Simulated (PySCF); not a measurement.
Compound: C4H11PSi.
Cartesian coordinates in Å at the GFN2-xTB level; atoms count from 1:
```xyz
17
C4H11PSi angstrom
C      3.1739   -0.1108   -0.5584
Si     1.6545    0.0748    0.5585
P     -0.1181   -0.6235   -0.6355
C     -1.2613   -1.0520    0.7558
C     -1.4532    0.3356    0.2364
C     -2.7142    0.6628   -0.5231
H      3.3118   -1.1432   -0.8655
H      3.0771    0.4891   -1.4583
H      4.0727    0.2064   -0.0407
H      1.5097    1.4771    0.9865
H      1.8245   -0.7223    1.7856
H     -0.8395   -1.1863    1.7429
H     -2.0318   -1.7736    0.5132
H     -1.1130    1.1404    0.8813
H     -2.5826    1.5673   -1.1138
H     -2.9778   -0.1522   -1.1944
H     -3.5395    0.8225    0.1719
```

Method: TDDFT CAM-B3LYP/def2-SVPD, vertical, gas phase, core orbitals frozen in the response (PySCF).

Transition dipole moments from the ground state, in atomic units and in the frame of the coordinates above (overall signs are arbitrary), for the states with f of 0.002 or more among the lowest 7:

| state | E (eV) | μx | μy | μz |
| --- | --- | --- | --- | --- |
| S1 | 5.470 | -0.100 | 0.179 | -0.114 |
| S2 | 6.251 | -0.477 | -0.158 | -0.294 |
| S3 | 6.536 | -0.265 | -0.025 | -0.037 |
| S4 | 6.686 | 0.951 | -0.018 | -0.121 |
| S5 | 6.965 | -0.742 | -0.026 | -0.270 |
| S6 | 7.123 | -0.307 | -0.316 | 0.084 |
| S7 | 7.397 | -0.604 | -0.415 | -0.745 |

(1) Work out the oscillator strengths.

(2) Which bond between heavy atoms lies closest to the direction of the S7 transition dipole?

(3) What angle do the transition dipoles of S4 and S5 make?

(4) What peak molar absorption coefficient would the strongest computed level give as a lone Gaussian band 0.3 eV wide at half height?

Results:

(1) f = (2/3) ΔE |μ|² with ΔE in hartree (27.2114 eV).

```tsv
state	|μ|² (au)	|μ| (D)	f
S1	0.055	0.60	0.007
S2	0.340	1.48	0.052
S3	0.072	0.68	0.012
S4	0.920	2.44	0.151
S5	0.624	2.01	0.106
S6	0.201	1.14	0.035
S7	1.092	2.66	0.198
```

(2) Si2–P3, at 17° from it; next C5–C6 at 41°.

(3) |cos θ| = |μa·μb| / (|μa| |μb|) = 0.89, so θ ≈ 27° (taken between 0 and 90°, since the signs are arbitrary).

(4) ε(max) = 2.175×10⁸ f / FWHM, with the width in cm⁻¹. S7: 2.175×10⁸ × 0.1979 / 2420 ≈ 18000 L mol⁻¹ cm⁻¹.

One conformer stands for the species.

Without π bonds the low states may be Rydberg-like; a valence basis with one diffuse set may place them up to an eV too high.

Time and hardware: the TDDFT CAM-B3LYP/def2-SVPD run behind this (17 atoms in its input) took 70 s (wall time) on one thread of Arm Neoverse N1, with a peak memory of 0.99 GiB. The host was shared, so the time is rough.
